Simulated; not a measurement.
Cu2+, 27 electrons, occupied as [Ar] 3d9 (the NIST ground configuration). Calculated with a radial shooting solver on a logarithmic mesh with Libxc functionals: scalar-relativistic Kohn-Sham, PBE, spin-polarised, spherical densities, finite nucleus; open shells are filled with parallel spins first; Fermi nuclear charge, rms radius 3.8823 fm.

Unscreened Slater integrals over Kohn-Sham orbitals (cm^-1). They are taken over the spin-up orbitals.

| integral | value |
|---|---|
| F0(3d,3d) | 223470 |
| F2(3d,3d) | 101760 |
| F4(3d,3d) | 62999 |
| F0(3d,3p) | 242490 |
| F2(3d,3p) | 113290 |
| G1(3d,3p) | 140090 |
| G3(3d,3p) | 84654 |
| F0(3d,3s) | 247390 |
| G2(3d,3s) | 105960 |
| F0(3p,3p) | 266680 |
| F2(3p,3p) | 133000 |
| F0(3p,3s) | 272430 |
| G1(3p,3s) | 180150 |
| F0(3s,3s) | 278700 |

Derived for the open shells (J is the average intra-shell exchange parameter used in DFT+U). 3d: Racah B = F2/49 - 5 F4/441 = 1363 cm^-1, C = 35 F4/441 = 5000 cm^-1, C/B = 3.67, F4/F2 = 0.619, J = (F2 + F4)/14 = 11770 cm^-1.

The calculation behind this took 0.12 s on one thread (processor not recorded).
